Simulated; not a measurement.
Consider the substitution at a C–Ge bond: `[CH3][Ge]([SH])([Cl])[Cl]` + `CC(F)S` → `CSC(C)F` + `[SH][GeH]([Cl])[Cl]`.

Calculated with an electronic-structure code (gas phase, PBE0-D4/def2-TZVP geometries, no zero-point term in ΔE). CCSD(T)/CBS is the MP2 limit (def2-TZVPP, def2-QZVPP) plus CCSD(T) − MP2 in def2-TZVPP, frozen cores. Functionals use def2-TZVPP. B3LYP here is the variant with VWN-RPA as its local correlation; programs differ in this. For Ge outer-core shells are correlated without core-valence functions, which leaves a few kJ/mol of doubt a bond. Scalar relativity is left out up to krypton. Each species was taken in one conformer, which may not be the lowest.

| species | B3LYP-D4 energy (Eh) |
| --- | --- |
| `[CH3][Ge]([SH])([Cl])[Cl]` | -3436.40992 |
| `CC(F)S` | -577.37350 |
| `CSC(C)F` | -616.70595 |
| `[SH][GeH]([Cl])[Cl]` | -3397.05720 |

Q: Work out ΔE.

A: ΔE = (-616.70595) + (-3397.05720) − (-3436.40992) − (-577.37350) = 0.02027 Eh = +0.55 eV. CCSD(T)/CBS gives +0.58 eV.

Largest T1 diagnostic among the species: 0.011.

In def2-TZVPP, CCSD(T) changes the Hartree–Fock value by +0.07 eV (the triples alone add +0.00 eV) and MP2 changes it by +0.09 eV.

Wall-clock times of runs on species here: PBE0-D4/def2-TZVP vibrational analysis (3 runs), 88 s to 4.3 min each. They ran on 2 to 4 threads of various AMD EPYC and Intel Xeon processors, plus one NVIDIA H100 GPU for one of the runs. Shared hosts and GPUs; development build.
